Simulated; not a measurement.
CoCl tetraazaporphyrin (C16H8ClCoN8). The state is a triplet with charge 0. Geometry PBE-D4/def2-SVP; atoms count from 1.

Cartesian coordinates in Å:
```
C -0.208 0.301 -4.178
C -1.309 1.036 -3.848
C -1.395 1.032 -2.391
N -2.381 1.629 -1.738
C -2.466 1.566 -0.415
C -3.516 2.237 0.330
C -3.273 2.004 1.657
C -2.073 1.191 1.729
N -1.534 0.820 2.884
C -0.422 0.101 2.923
C 0.159 -0.372 4.175
C 1.260 -1.107 3.844
C 1.357 -1.089 2.389
N 2.303 -1.744 1.732
C 2.337 -1.755 0.405
C 3.379 -2.438 -0.340
C 3.136 -2.204 -1.667
C 1.945 -1.377 -1.739
N 1.458 -0.932 -2.890
C 0.385 -0.155 -2.926
N -0.350 0.309 -1.855
N 1.457 -1.139 -0.467
N 0.328 -0.341 1.853
N -1.613 0.911 0.455
H 0.202 0.047 -5.162
H -2.038 1.542 -4.490
H -4.316 2.813 -0.149
H -3.823 2.341 2.543
H -0.273 -0.150 5.157
H 1.967 -1.647 4.484
H 4.184 -3.005 0.139
H 3.692 -2.532 -2.553
Co 0.081 0.119 0.006
Cl 1.359 1.989 0.100
```

Single mean-field runs in def2-TZVP are fitted with def2-universal-jkfit. At PBE0-D4/def2-TZVP a singlet of charge 0 lies 0.05 eV below the triplet, each at its own geometry.

Question: Estimate the Mulliken populations of the heavy atoms from the PBE0/def2-TZVP orbitals of the program.

Answer: 
```tsv
atom	charge (e)	spin (α − β)	d electrons
C1	-0.19	0.00	–
C2	-0.19	0.00	–
C3	0.22	0.00	–
N4	-0.21	0.01	–
C5	0.21	0.00	–
C6	-0.18	0.01	–
C7	-0.18	0.01	–
C8	0.21	0.00	–
N9	-0.21	0.01	–
C10	0.22	0.00	–
C11	-0.19	0.00	–
C12	-0.19	0.00	–
C13	0.22	0.00	–
N14	-0.21	0.01	–
C15	0.21	0.00	–
C16	-0.18	0.01	–
C17	-0.18	0.01	–
C18	0.21	0.00	–
N19	-0.21	0.01	–
C20	0.22	0.00	–
N21	0.06	-0.03	–
N22	-0.05	0.01	–
N23	0.06	-0.03	–
N24	-0.05	0.01	–
Co33	-0.18	1.70	7.40
Cl34	-0.37	0.32	–
```
Mulliken values depend strongly on the basis.

Question: Where does the spin sit?

Answer: Summed by element: C 0.00, N -0.01, H 0.00, Co 1.70, Cl 0.32, of 2 unpaired in all. Largest on single atoms: Co33 1.70, Cl34 0.32, N23 -0.03.

Question: And the Mayer bond orders between heavy atoms (over 0.3)?

Answer: N21–Co33 0.73 (1.92 Å); N22–Co33 0.81 (1.92 Å); N23–Co33 0.73 (1.92 Å); N24–Co33 0.81 (1.92 Å); Co33–Cl34 0.95 (2.27 Å); C1–C2 1.62 (1.36 Å); C1–C20 1.10 (1.46 Å); C2–C3 1.10 (1.46 Å); C3–N4 1.45 (1.33 Å); C3–N21 1.23 (1.38 Å); N4–C5 1.45 (1.33 Å); C5–C6 1.13 (1.45 Å); C5–N24 1.22 (1.38 Å); C6–C7 1.59 (1.37 Å); C7–C8 1.13 (1.45 Å); C8–N9 1.45 (1.33 Å); C8–N24 1.22 (1.38 Å); N9–C10 1.45 (1.33 Å); C10–C11 1.10 (1.46 Å); C10–N23 1.23 (1.38 Å); C11–C12 1.62 (1.36 Å); C12–C13 1.10 (1.46 Å); C13–N14 1.45 (1.33 Å); C13–N23 1.23 (1.38 Å); N14–C15 1.45 (1.33 Å); C15–C16 1.13 (1.45 Å); C15–N22 1.22 (1.38 Å); C16–C17 1.59 (1.37 Å); C17–C18 1.13 (1.45 Å); C18–N19 1.45 (1.33 Å); C18–N22 1.22 (1.38 Å); N19–C20 1.45 (1.33 Å); C20–N21 1.23 (1.38 Å).
